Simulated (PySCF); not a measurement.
Two species compared at the same levels of theory.

First species: CH10OSSi3.
SMILES: `C[Si@@H](S)[SiH2]O[SiH3]`

Second species: C₄H₇NSi.
Numbering: `[NH2:1][SiH:2]1[CH:3]=[CH:4][CH:5]=[CH:6]1` (hydrogens: H7, H8 on N1; H9 on Si2; H10 on C3; H11 on C4; H12 on C5; H13 on C6)

Geometry (GFN2-xTB, Å), atoms numbered from 1 in this order:
```
atom  x, y, z in Å
N1     2.2611    0.4588   -0.2383
Si2    0.7985    0.1651    0.6315
C3    -0.6035    1.2536   -0.0094
C4    -1.6394    0.4861   -0.3600
C5    -1.4548   -0.9542   -0.2200
C6    -0.2718   -1.3556    0.2572
H7     3.0819   -0.0617    0.0250
H8     2.2141    0.5340   -1.2424
H9     1.1222    0.3029    2.0512
H10   -0.6355    2.3280   -0.0685
H11   -2.5789    0.8641   -0.7409
H12   -2.2578   -1.6215   -0.5046
H13   -0.0406   -2.3990    0.4014
```

Levels: CAM-B3LYP/def2-SVPD for dipole moment, HOMO energy, LUMO energy, HOMO–LUMO gap, static isotropic polarisability and electronic spatial extent ⟨r²⟩ about the centre of nuclear charge; TDDFT CAM-B3LYP/def2-SVPD for lowest singlet excitation; TDA CAM-B3LYP/def2-SVPD for lowest triplet excitation (Tamm–Dancoff); GFN2-xTB for rotational constant A and rotational constant C. Geometries: GFN2-xTB. Each species is one conformer at its optimised geometry, gas phase, non-relativistic unless stated; the electronic structure was computed with PySCF and density fitting.

The conformers computed, where there is a choice (atom-mapped SMILES and torsion angles):
- `[CH3:1][Si@@H:2]([SH:3])[SiH2:4][O:5][SiH3:6]`: C1–Si2–Si4–O5 70°, Si2–Si4–O5–Si6 172°, H–S3–Si2–C1 174°
- `[NH2:1][SiH:2]1[CH:3]=[CH:4][CH:5]=[CH:6]1`: H–N1–Si2–C3 179°, H–N1–Si2–C3 -44°

Values for the first species:

```
Dipole moment                                                     : 1.86 D
HOMO energy                                                       : -8.32 eV
LUMO energy                                                       : 0.18 eV
HOMO–LUMO gap                                                     : 8.50 eV
Lowest singlet excitation                                         : 5.50 eV
Lowest triplet excitation (Tamm–Dancoff)                          : 5.11 eV
Static isotropic polarisability                                   : 117.1 au
Electronic spatial extent ⟨r²⟩ about the centre of nuclear charge : 2074 bohr²
Rotational constant A                                             : 3.360 GHz
Rotational constant C                                             : 0.538 GHz
```

Estimate the same properties for the second species, and the change in each.

```csv
property,first,second,second less first
dipole moment,1.86 D,1.16 D,-0.70 D
HOMO energy,-8.32 eV,-7.81 eV,+0.51 eV
LUMO energy,0.18 eV,-0.42 eV,-0.60 eV
HOMO–LUMO gap,8.50 eV,7.39 eV,-1.11 eV
lowest singlet excitation,5.50 eV,4.19 eV,-1.31 eV
lowest triplet excitation (Tamm–Dancoff),5.11 eV,2.54 eV,-2.57 eV
static isotropic polarisability,117.1 au,75.5 au,-41.6 au
electronic spatial extent ⟨r²⟩ about the centre of nuclear charge,2074 bohr²,672 bohr²,-1402 bohr²
rotational constant A,3.360 GHz,5.763 GHz,+2.403 GHz
rotational constant C,0.538 GHz,1.974 GHz,+1.436 GHz
```

On the first: The vertical singlet–triplet gap S1 − T1 is 0.39 eV (TDDFT singlet less Tamm–Dancoff triplet; S1: HOMO→LUMO, weight 0.81; T1: HOMO→LUMO, weight 0.72). The dipole equals about 6.2 × 10⁻³⁰ C·m (1 D = 3.33564 × 10⁻³⁰ C·m).

On the second: No computed singlet falls in the visible range (750 to 380 nm, 1.65 to 3.26 eV); S1 lies 0.93 eV above its blue end. The principal polarisabilities are 58.0, 76.7 and 91.8 au; their mean is the isotropic value.

Timing: of two timed runs behind this (TDDFT CAM-B3LYP/def2-SVPD; inputs of 13 to 16 atoms), the shorter took 22 s of wall time and the longer 98 s, on one thread of Arm Neoverse V1. The hosts were shared with other jobs.
